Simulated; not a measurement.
Be, configuration [He] 2s2 (the NIST ground configuration).

Method: scalar-relativistic Kohn-Sham, exchange-only PBE, spin-polarised, spherical densities, point nucleus; computed with a radial shooting solver on a logarithmic mesh with Libxc functionals.

Energy parts (hartree):
part                 energy
total             -14.54797
kinetic            14.55342
electron-nucleus  -33.61502
Hartree             7.14190
exchange           -2.62827

Orbitals (lengths in bohr, moments of r in powers of bohr):
orbital  occ.  eigenvalue (hartree)   <1/r>
1s          2              -3.87944   3.661
2s          2              -0.18173  0.5413
2p          0              -0.05488  0.3977

The highest occupied level is 2s at -4.945 eV. For comparison, the ionisation energy in NIST's Atomic Spectra Database is 9.323 eV (measured). In exact Kohn-Sham theory the highest level is minus the ionisation energy, but local and semilocal functionals leave it too shallow, through self-interaction and a potential that decays too fast; potentials with the right tail come closer. Summed over all electrons, <r^2> = 17.53 bohr^2, which gives a Langevin (diamagnetic) susceptibility term of -13.9 x 10^-6 cm^3/mol. The density falls to 0.001 e/bohr^3 at r = 4.15 bohr.

Cost: the calculation behind this needed 0.08 s on one thread (processor not recorded).
